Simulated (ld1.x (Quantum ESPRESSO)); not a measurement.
Scattering properties, PAW potential for indium

- Element: indium
- Generator: ld1.x (Quantum ESPRESSO) 7.5
- Type: PAW
- Functional: PBE
- Relativity: fully relativistic
- Frozen core: [Kr] 4d10
- Valence charge: 3
- Reference configuration: 5s1 5p2
- Partial waves: 5s (bound): rcut 1.95, rcutus 2.20 bohr; 5s channel at 0.25 Ry: rcut 1.95, rcutus 2.20 bohr; 5p (bound): rcut 2.35, rcutus 3.05 bohr; 5p channel at 5.1 Ry: rcut 2.35, rcutus 3.05 bohr
- Local potential: all-electron potential smoothed inside 2.00 bohr (lloc = -1)
- Core correction: a·sin(br)/r model core, default radius (ld1.x builds one for every PAW set, though the input has nlcc=.false.)
- Augmentation charge: PSQ, inside the norm-conserving radii

Open shells are filled in proportion to 2j + 1 (rel_dist='average').

The phase is arctan(r·u′/u) with u = r·R(r), unwrapped; energies in Ry, scanned from -3 to 5 Ry. A pole is an energy at which the radial function vanishes at the test radius. The pseudo phase is shifted by a multiple of π to meet the all-electron one at the reference energy, and phase errors are pseudo minus all-electron; the curves can meet again beyond the range given. Levels narrower than the energy grid can be missing from the lists of poles.

For each channel, where are the poles, and over which energies does the pseudopotential scatter like the atom?

```
channel  radius (bohr)  reference energy (Ry)  poles, all-electron  poles, pseudo  unbroken range about the reference energy with phases within 0.05 rad  phase error 1 Ry above the reference energy (rad)
      s           3.29                  -0.68          -0.14, 4.71    -0.14, 4.79                                                              below 2.0                                             +0.000
   p1/2           3.29                  -0.25                 0.67           0.65                                                              below 2.3                                             -0.004
   p3/2           3.29                  -0.23                 0.78           0.77                                                              below 2.5                                             -0.003
```

The ghost test of this file was not conclusive.

Phases in the p1/2 channel:

```
E (Ry)  all-electron  pseudo
 -3.00         1.378   1.377
 -2.76         1.368   1.367
 -2.52         1.356   1.355
 -2.28         1.341   1.340
 -2.04         1.323   1.322
 -1.80         1.300   1.299
 -1.56         1.269   1.268
 -1.32         1.225   1.224
 -1.08         1.157   1.155
 -0.84         1.035   1.033
 -0.60         0.760   0.758
 -0.36        -0.019  -0.019
 -0.12        -0.961  -0.961
  0.12        -1.317  -1.318
  0.36        -1.468  -1.470
  0.60        -1.553  -1.556
  0.84        -1.613  -1.617
  1.08        -1.661  -1.667
  1.32        -1.708  -1.715
  1.56        -1.758  -1.768
  1.80        -1.819  -1.834
  2.04        -1.904  -1.928
  2.28        -2.042  -2.086
  2.52        -2.317  -2.410
  2.76        -2.938  -3.112
  3.00        -3.756  -3.861
  3.24        -4.178  -4.218
  3.48        -4.368  -4.385
  3.72        -4.471  -4.479
  3.96        -4.536  -4.540
  4.20        -4.580  -4.582
  4.44        -4.614  -4.614
  4.68        -4.640  -4.640
  4.92        -4.662  -4.661
```

Time and hardware: the run behind this took 3.6 s (wall time) on one thread (processor not recorded).
